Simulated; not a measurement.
The numbers below are computed, except where a source is named.
Species: Sc I. Configuration: [Ar] 3d0.75 4s2 5s0.25 (fractional occupations, a model configuration). Level of theory: Dirac Kohn-Sham, PBE, spin-unpolarised, spherical densities, finite nucleus; open shells fill j = l - 1/2 first; Fermi nuclear charge, rms radius 3.5459 fm (a radial shooting solver on a logarithmic mesh with Libxc functionals).

Radial electron density D(r) = 4 pi r^2 rho(r):

```
   r/bohr * D(r) (the largest magnitude, 25.4, reaches the edge; | marks zero)
 0.009539 |          *
  0.01293 |                *
  0.01766 |                         *
  0.02394 |                                   *
   0.0327 |                                              *
  0.04432 |                                                    *
  0.06054 |                                                   *
  0.08205 |                                            *
   0.1121 |                                       *
   0.1519 |                                           *
   0.2059 |                                                      *
   0.2813 |                                                     *
   0.3812 |                                  *
   0.5208 |                *
   0.7058 |               *
   0.9643 |                  *
    1.307 |            *
    1.785 |    *
     2.42 | *
    3.279 | *
     4.48 |*
    6.072 *
    8.295 *
    11.24 *
    15.36 *
    20.81 *
    28.43 *
```

D(r) has 4 maxima, at r = 0.0504, 0.240, 0.926, 10.5 bohr, and minima at 0.116, 0.611, 9.50 bohr, inside which lie 2.15, 10.38, 20.82 electrons.

Cost: the run behind this took 0.08 s of wall time on one thread (processor not recorded).
